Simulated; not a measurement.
Values are calculated unless marked as measured or tabulated.
Rn+, 85 electrons, occupied as [Hg] 6p4 7s1 (not the ground configuration).

Level of theory: Dirac Kohn-Sham, LDA (Slater exchange, Perdew-Wang correlation), spin-unpolarised, spherical densities, finite nucleus; open shells are shared between the two j in proportion to 2j + 1; Fermi nuclear charge, rms radius 5.6915 fm (a radial shooting solver on a logarithmic mesh with Libxc functionals).

Energy parts (eV):
total: -642157.14
kinetic: 760447.71
electron-nucleus: -1634992.96
Hartree: 243581.58
exchange-correlation: -11193.46

Orbitals (lengths in bohr, moments of r in powers of bohr):
orbital     occ.  eigenvalue (eV)      <r>      <r^2>   <1/r>
1s1/2          2        -98294.32  0.01506  0.0003158   109.1
2s1/2          2        -17896.15  0.06257   0.004703   27.22
2p1/2          2        -17234.16  0.05104   0.003280   27.19
2p3/2          4        -14486.59  0.06046   0.004454   21.08
3s1/2          2        -4398.340   0.1627    0.03043   9.959
3p1/2          2        -4094.861   0.1533    0.02749   9.878
3p3/2          4        -3473.572   0.1704    0.03374   8.269
3d3/2          4        -2975.136   0.1475    0.02554   8.174
3d5/2          6        -2844.935   0.1527    0.02722   7.828
4s1/2          2        -1057.847   0.3568     0.1439   4.252
4p1/2          2        -923.6695   0.3564     0.1447   4.146
4p3/2          4        -767.2389   0.3919     0.1745   3.588
4d3/2          4        -548.6069   0.3926     0.1779   3.400
4d5/2          6        -519.4519   0.4036     0.1878   3.278
4f5/2          6        -233.7287   0.4044     0.1937   2.975
4f7/2          8        -226.6819   0.4102     0.1992   2.929
5s1/2          2        -214.4098   0.7691     0.6622   1.825
5p1/2          2        -165.5461   0.8105     0.7391   1.710
5p3/2          4        -132.5661   0.8952     0.9016   1.504
5d3/2          4         -62.3188    1.055      1.273   1.252
5d5/2          6         -57.8506    1.090      1.358   1.207
6s1/2          2         -34.4705    1.813      3.680  0.7210
6p1/2    1.33333         -22.3519    2.092      4.939  0.6182
6p3/2    2.66667         -18.0097    2.357      6.275  0.5411
7s1/2          1          -7.4019    4.552      23.11  0.2762

The highest occupied level is 7s1/2 at -7.402 eV. The electron density at the nucleus is 3.744e+06 e/bohr^3. The density falls to 0.001 e/bohr^3 at r = 4.91 bohr.

Time and hardware: the run behind this took 0.23 s (wall time) on one thread (processor not recorded).
